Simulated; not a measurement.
Neutral berkelium, 97 electrons, occupied as [Rn] 5f9 7s1 7f1 (not the ground configuration). Calculated with a radial shooting solver on a logarithmic mesh with Libxc functionals: Dirac Kohn-Sham, PBE, spin-unpolarised, spherical densities, finite nucleus; open shells fill j = l - 1/2 first; Fermi nuclear charge, rms radius 5.82 fm (estimated from 0.836 A^(1/3) + 0.57 fm). Some entries of the table are withheld. Estimate them.

| orbital | occ. | eigenvalue (eV) | <r^2> (bohr^2) | <1/r> (bohr^-1) |
|---|---|---|---|---|
| 1s1/2 | 2 | -131703.5 | 0.0002249 | 135.0 |
| 2s1/2 | 2 | (1) | 0.003282 | (2) |
| 2p1/2 | 2 | -24289.06 | 0.002229 | 34.60 |
| 2p3/2 | 4 | -19292.96 | 0.003388 | 24.24 |
| 3s1/2 | 2 | -6447.380 | 0.02127 | 12.50 |
| 3p1/2 | 2 | -6065.945 | 0.01897 | 12.43 |
| 3p3/2 | 4 | -4898.865 | 0.02503 | 9.677 |
| 3d3/2 | 4 | -4293.704 | 0.01865 | 9.581 |
| 3d5/2 | 6 | -4064.351 | 0.02024 | 9.059 |
| 4s1/2 | 2 | -1695.145 | 0.09752 | 5.367 |
| 4p1/2 | 2 | -1518.886 | 0.09651 | 5.261 |
| 4p3/2 | 4 | -1206.554 | 0.1228 | 4.319 |
| 4d3/2 | 4 | -926.2897 | 0.1205 | 4.144 |
| 4d5/2 | 6 | -869.9466 | 0.1286 | 3.960 |
| 4f5/2 | 6 | -500.8136 | 0.1186 | (3) |
| 4f7/2 | 8 | -485.4854 | 0.1224 | (4) |
| 5s1/2 | 2 | -387.4904 | 0.4056 | 2.419 |
| 5p1/2 | 2 | -316.0658 | (5) | 2.308 |
| 5p3/2 | 4 | -237.5959 | (6) | 1.951 |
| 5d3/2 | 4 | -132.6857 | 0.6816 | 1.730 |
| 5d5/2 | 6 | -121.0133 | 0.7319 | 1.658 |
| 6s1/2 | 2 | -59.1185 | 1.992 | 1.006 |
| 6p1/2 | 2 | -38.2566 | 2.510 | 0.8883 |
| 6p3/2 | 4 | -26.1909 | 3.513 | 0.7313 |
| 5f5/2 | 6 | -9.3336 | (7) | 1.110 |
| 7s1/2 | 1 | -8.0177 | 14.98 | 0.3432 |
| 5f7/2 | 3 | -7.8857 | (8) | 1.072 |
| 7f5/2 | 1 | -0.3673 | 923.0 | 0.04559 |
| 7f7/2 | 0 | -0.3668 | 921.4 | 0.04578 |

Answer. 
(1) 2s1/2 eigenvalue (eV): -25108.64
(2) 2s1/2 <1/r> (bohr^-1): 34.58
(3) 4f5/2 <1/r> (bohr^-1): 3.713
(4) 4f7/2 <1/r> (bohr^-1): 3.643
(5) 5p1/2 <r^2> (bohr^2): 0.4348
(6) 5p3/2 <r^2> (bohr^2): 0.5539
(7) 5f5/2 <r^2> (bohr^2): 1.875
(8) 5f7/2 <r^2> (bohr^2): 2.059

Time and hardware: the run behind this needed 0.42 s of wall time on one thread (processor not recorded).
